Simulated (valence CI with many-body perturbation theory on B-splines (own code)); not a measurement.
Results of a calculation; reference values are marked as such.
Basis-set convergence for Fl10+

Method: valence CI with perturbative core correlation (CI+MBPT): four valence electrons over a frozen Dirac-Fock core [Rn] 5f14, radial functions for each j: 7 s, 7 p, 8 d, 6 f, 4 g, 1 h, with the one-electron correlation potential Σ1 (screened to all orders), the two-electron term Σ2, the three-electron term Σ3, Breit, model QED; selected single and double excitations, second order for the rest, scaled by the run's own slope (own B-spline code, finite nucleus).

No measured spectrum was set against this ion. As an estimate, terms of the open shell hold to 2 to 4 % of their energy, and close levels can change places. Only levels of the ground parity were solved; by the run's estimate the other parity begins above the list, which can be wrong where configurations are misplaced. The start configuration was taken from a lighter ion of the sequence.

The reference run has the lowest level (6d3/2^4) J=0 and an ionisation energy of 161.104 eV. Its largest variational space holds 19994 state functions.

Levels are named by their leading jj configuration (3d3/2^4 stands for four electrons in 3d with j = 3/2), which in mixed levels can hold well under half, so a name can repeat and another be missing. Letters in brackets count levels of one name in rising energy.

Changed runs:
A. basis 6 s, 6 p, 5 d, 5 f, 1 g
B. basis 5 s, 5 p, 4 d, 4 f

Excitation energies of the reference run in cm⁻¹, and shifts in cm⁻¹:

| Level | Reference | A | B |
| --- | --- | --- | --- |
| (6d3/2^3 6d5/2) J=1 | 38180 | -210 | -420 |
| (6d3/2^3 6d5/2) J=2 | 52073 | -112 | +245 |
| (6d3/2^3 6d5/2) J=4 | 52423 | +33 | +705 |
| (6d3/2^3 6d5/2) J=3 | 56423 | -29 | +631 |
| (6d3/2^2 6d5/2^2) J=0 [a] | 86743 | -215 | -378 |
| (6d3/2^2 6d5/2^2) J=2 [a] | 87820 | -150 | +268 |
| (6d3/2^2 6d5/2^2) J=4 [a] | 90264 | -170 | +185 |
| (6d3/2^2 6d5/2^2) J=3 [a] | 91416 | -180 | +288 |
| (6d3/2^2 6d5/2^2) J=5 | 97018 | -39 | +940 |
| (6d3/2^2 6d5/2^2) J=1 | 98655 | -114 | +470 |
| (6d3/2^2 6d5/2^2) J=6 | 101144 | +53 | +1339 |
| (6d3/2^2 6d5/2^2) J=3 [b] | 104290 | +4.7 | +1232 |
| Ionisation energy (eV) | 161.104 | -0.067 | -0.134 |

Timing: 3 timed runs behind this took 77 s to 2 min of wall time each, on one thread of Arm Neoverse V1. The hosts were shared, so the times are rough.
